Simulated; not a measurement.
`CC[Si]C` + NH₃ → `C[Si]N` + `CC`  (ligand exchange at the Si–C bond)

Computed with an electronic-structure code on PBE0-D4/def2-TZVP structures; ΔE is electronic, products minus reactants. CBS: MP2 limit from def2 TZ/QZ plus the TZ coupled-cluster correction, frozen cores. This one scheme is used for every species. Functionals use def2-TZVPP. HSE06 is defined as in plane-wave codes. Each species was taken in one conformer, which may not be the lowest.

`CC[Si]C`:

```xyz
12

C    -0.710    0.406   -1.156
C    -1.216   -0.147    0.169
Si   -0.137   -0.192    1.735
C     1.591   -0.207    0.952
H     0.203   -0.098   -1.483
H    -1.449    0.293   -1.954
H    -0.480    1.472   -1.079
H    -1.445   -1.227    0.069
H    -2.184    0.293    0.437
H     1.683   -1.005    0.206
H     1.757    0.735    0.412
H     2.386   -0.324    1.690
```

NH₃:

Z-matrix (Å, degrees):
```
N
H 1 1.013
H 1 1.013 2 107.1
H 1 1.013 2 107.1 3 -114.5
```

`C[Si]N`:

```xyz
8

C     0.039    1.065   -0.551
Si    0.192    0.300    1.186
N    -0.015   -1.343    0.765
H     0.207    0.370   -1.379
H     0.720    1.914   -0.662
H    -0.975    1.474   -0.651
H    -0.019   -2.072    1.461
H    -0.149   -1.707   -0.168
```

`CC`:

Z-matrix (Å, degrees):
```
C
C 1 1.519
H 1 1.093 2 111.4
H 1 1.093 2 111.4 3 120.0
H 1 1.093 2 111.4 3 -120.0
H 2 1.093 1 111.4 3 180.0
H 2 1.093 1 111.4 3 -60.0
H 2 1.093 1 111.4 3 60.0
```

(1) Is it downhill or uphill in electronic energy at CCSD(T)/CBS, and by how much? (Best estimate.)

(2) What do these levels give: PBE0-D4, r2SCANh-D4, HSE06-D4, HF/def2-QZVPP, MP2/def2-QZVPP, HF/CBS(def2)? (Best estimate.)

Largest T1 diagnostic among the species: 0.013.

## Answers

(1) Computed: Downhill: ΔE = -31.2 kcal/mol.

(2) Computed: PBE0-D4 -31.2, r2SCANh-D4 -32.5, HSE06-D4 -31.2, HF/def2-QZVPP -34.7, MP2/def2-QZVPP -31.9, HF/CBS(def2) -34.7 kcal/mol.

In def2-TZVPP, CCSD(T) changes the Hartree–Fock value by +3.2 kcal/mol (the triples alone add +0.3 kcal/mol) and MP2 changes it by +2.6 kcal/mol. Leaving LDA and LC-ωPBE aside and taking each functional with its dispersion term where it has one, the values, not all of them listed here, spread over 3.2 kcal/mol, from B2PLYP to revPBE-D4. At CCSD(T), def2-SVP lies −1.7 kcal/mol from the extrapolated value and def2-TZVPP −0.2 kcal/mol.

Wall-clock times of runs on species here (4 to 12 atoms): LC-wPBE/def2-TZVPP single point, 0.75 s; revPBE-D4/def2-TZVPP single point (4 runs), 0.56 to 2 s each; PBE-D4/def2-TZVPP single point (4 runs), 0.75 to 2.4 s each; CCSD(T)/def2-TZVPP single point (4 runs), 1.6 s to 2 min each; PBE0-D4/def2-TZVP relaxation (4 runs), 2.4 to 68 s each; CCSD(T)/def2-QZVPP single point (2 runs), 10 s to 4.8 min each. They ran on 2 threads of AMD EPYC 7R13 (where recorded). Some hosts were shared, and the program was a development build.
